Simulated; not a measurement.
Results of a calculation; reference values are marked as such.
Ac V, 85 electrons, occupied as [Hg] 6p4 5f1 (not the ground configuration). Level of theory: scalar-relativistic Kohn-Sham, exchange-only LDA, spin-polarised, spherical densities, point nucleus; open shells are filled with parallel spins first (spin-orbit coupling, left out, can overturn this in heavy ions) (a radial shooting solver on a logarithmic mesh with Libxc functionals).

X-ray form factor f0, the Fourier transform of the density (f0(0) = 85):

sin(theta)/lambda (1/angstrom)  f0 (electrons)
0.05                                    84.163
0.1                                     81.825
0.15                                    78.424
0.2                                     74.479
0.25                                    70.421
0.3                                     66.519
0.4                                     59.542
0.5                                     53.598
0.6                                     48.458
0.8                                     40.148
1                                       33.866
1.25                                    27.745
1.5                                     22.934
2                                       16.782

Timing: the calculation behind this took 0.46 s on one thread (processor not recorded).
